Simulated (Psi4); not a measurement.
Psi4 was given this input:
```
memory 2 GB

molecule mol {
-2 1
F     0.398849   -1.654343   -0.164620
Si    0.000000    0.000000   -0.000000
F     1.175047    0.400278   -1.175616
F    -1.175047   -0.400278    1.175616
F     1.176101    0.161115    1.230390
F    -0.398849    1.654343    0.164620
F    -1.176101   -0.161115   -1.230390
}

set {
  basis sto-3g
  reference rks
}

energy('wb97x-v')
print_variables()
```

Q: Predict the nuclear repulsion energy from WB97X-V/STO-3G in Psi4.

A: 484.3345 Eh

Q: What number of basis functions does WB97X-V/STO-3G give?

A: 39

Q: Predict the total energy from WB97X-V/STO-3G.

A: -875.8852 Eh

A gas-phase anion may not be bound at this level; its values then depend on the basis.
